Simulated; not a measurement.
`CCBNC` + `[CH3][Zn][NH2]` → `CNBN` + `C[CH2][Zn][CH3]`  (redistribution)

Calculated with an electronic-structure code (gas phase, PBE0-D4/def2-TZVP geometries, no zero-point term in ΔE). CCSD(T)/CBS adds triple-zeta CCSD(T) − MP2 to the extrapolated MP2 energy (def2 sets, frozen cores). Functionals use def2-TZVPP. B3LYP here is the variant with VWN-RPA as its local correlation; programs differ in this. Scalar relativity is left out up to krypton. One conformer a species, not always the lowest.

`CCBNC`:

Z-matrix (Å, degrees):
```
C
C 1 1.523
H 1 1.095 2 111.5
H 1 1.095 2 111.5 3 120.1
H 1 1.093 2 112.2 3 -120.0
B 2 1.573 1 117.0 3 -59.9
H 2 1.098 1 110.0 3 176.9
H 2 1.099 1 110.0 3 63.2
N 6 1.389 2 122.0 1 0.4
H 6 1.204 2 120.8 1 -179.7
C 9 1.443 6 127.1 2 179.9
H 9 1.009 6 119.0 2 -0.0
H 11 1.090 9 109.0 6 0.3
H 11 1.095 9 111.7 6 119.8
H 11 1.095 9 111.7 6 -119.2
```

`[CH3][Zn][NH2]`:

```xyz
8

C    -0.058   -0.991   -1.290
Zn   -0.003    0.161    0.254
N     0.001    1.156    1.780
H     0.684   -1.789   -1.202
H     0.151   -0.434   -2.206
H    -1.040   -1.457   -1.392
H    -0.619    1.949    1.853
H     0.883    1.405    2.203
```

`CNBN`:

Cartesian coordinates in Å:
```
C -1.468 -0.916 0.124
N -0.289 -0.157 0.454
B 0.631 0.371 -0.470
N 1.771 1.108 -0.082
H -1.444 -1.926 0.550
H -2.386 -0.427 0.470
H -1.534 -1.016 -0.960
H -0.153 -0.017 1.442
H 0.438 0.186 -1.640
H 2.020 1.317 0.869
H 2.415 1.477 -0.756
```

`C[CH2][Zn][CH3]`:

```xyz
12

C    -1.081    1.744    0.496
C    -0.072    1.215   -0.523
Zn    0.472   -0.647   -0.276
C     1.013   -2.499   -0.028
H    -0.694    1.695    1.518
H    -1.345    2.790    0.307
H    -2.014    1.174    0.483
H    -0.478    1.315   -1.536
H     0.832    1.834   -0.510
H     0.145   -3.144    0.135
H     1.674   -2.604    0.837
H     1.548   -2.874   -0.904
```

```tsv
level	ΔE (kJ/mol)	difference from CCSD(T)/CBS
PBE-D4	-40.3	-7.0
r2SCAN-D4	-38.5	-5.2
B3LYP-D4	-41.3	-8.0
ωB97X-V	-36.5	-3.2
ωB97M-V	-39.4	-6.1
B2PLYP	-39.4	-6.1
PBE	-41.9	-8.6
r2SCAN	-39.1	-5.8
PBE0	-42.3	-9.0
MP2/def2-TZVPP	-35.6	-2.3
SCS-MP2/def2-TZVPP	-35.4	-2.1
CCSD/def2-TZVPP	-35.6	-2.3
CCSD(T)/def2-TZVPP	-35.0	-1.7
MP2/def2-QZVPP	-34.0	-0.7
SCS-MP2/def2-QZVPP	-34.0	-0.7
MP2/CBS(def2)	-33.9	-0.6
CCSD(T)/CBS	-33.3	0
```

Largest T1 diagnostic among the species: 0.014.

In def2-TZVPP, CCSD(T) changes the Hartree–Fock value by +6.9 kJ/mol (the triples alone add +0.6 kJ/mol) and MP2 changes it by +6.3 kJ/mol.

CCSD(T)/CBS has its own doubt, a few kJ/mol, so smaller differences from it don't rank the levels.

Wall times of runs on species here (8 to 15 atoms): PBE0-D4/def2-TZVPP single point (4 runs), 1.3 to 11 s each; B3LYP-D4/def2-TZVPP single point (4 runs), 2 to 16 s each; wB97X-V/def2-TZVPP single point (4 runs), 3.7 to 20 s each; wB97M-V/def2-TZVPP single point (4 runs), 5.5 to 28 s each; MP2/def2-QZVPP single point (2 runs), 29 to 32 s each; CCSD(T)/def2-TZVPP single point (2 runs), 2.1 to 14 min each. They ran on 2 to 4 threads of various AMD EPYC and Arm Neoverse processors. The hosts were shared with other jobs. The program was a development build.
